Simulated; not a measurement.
Results of a calculation; reference values are marked as such.
Kr15+, configuration [Ar] 3d3 (the NIST ground configuration). Level of theory: Dirac Kohn-Sham, B86b exchange with PBE correlation, spin-unpolarised, spherical densities, point nucleus; open shells fill j = l - 1/2 first (a radial shooting solver on a logarithmic mesh with Libxc functionals).

Unscreened Slater integrals over Kohn-Sham orbitals (eV). Large and small components are both included. Empty in this configuration: 3d5/2.

integral,value
"F0(3d3/2,3d3/2)",54.756
"F2(3d3/2,3d3/2)",27.616
"F0(3d3/2,3p3/2)",51.918
"F2(3d3/2,3p3/2)",25.222
"G1(3d3/2,3p3/2)",28.536
"G3(3d3/2,3p3/2)",18.520
"F0(3d3/2,3p1/2)",52.372
"G1(3d3/2,3p1/2)",29.204
"F0(3d3/2,3s1/2)",51.780
"G2(3d3/2,3s1/2)",21.895
"F0(3d3/2,3d5/2)",54.622
"F2(3d3/2,3d5/2)",27.568
"G2(3d3/2,3d5/2)",27.487
"G4(3d3/2,3d5/2)",17.624
"F0(3p3/2,3p3/2)",50.219
"F2(3p3/2,3p3/2)",25.402
"F0(3p3/2,3p1/2)",50.605
"G2(3p3/2,3p1/2)",25.526
"F0(3p3/2,3s1/2)",50.066
"G1(3p3/2,3s1/2)",32.991
"F0(3p3/2,3d5/2)",51.809
"F2(3p3/2,3d5/2)",25.222
"G1(3p3/2,3d5/2)",28.607
"G3(3p3/2,3d5/2)",18.566
"F0(3p1/2,3p1/2)",51.003
"F0(3p1/2,3s1/2)",50.440
"G1(3p1/2,3s1/2)",33.036
"F0(3p1/2,3d5/2)",52.259
"G3(3p1/2,3d5/2)",18.879
"F0(3s1/2,3s1/2)",49.994
"F0(3s1/2,3d5/2)",51.674
"G2(3s1/2,3d5/2)",21.941
"F0(3d5/2,3d5/2)",54.489
"F2(3d5/2,3d5/2)",27.522
"F4(3d5/2,3d5/2)",17.648

Cost: the calculation behind this needed 0.14 s of wall time on one thread of Intel Xeon Platinum 8259CL. The host was shared with other jobs.
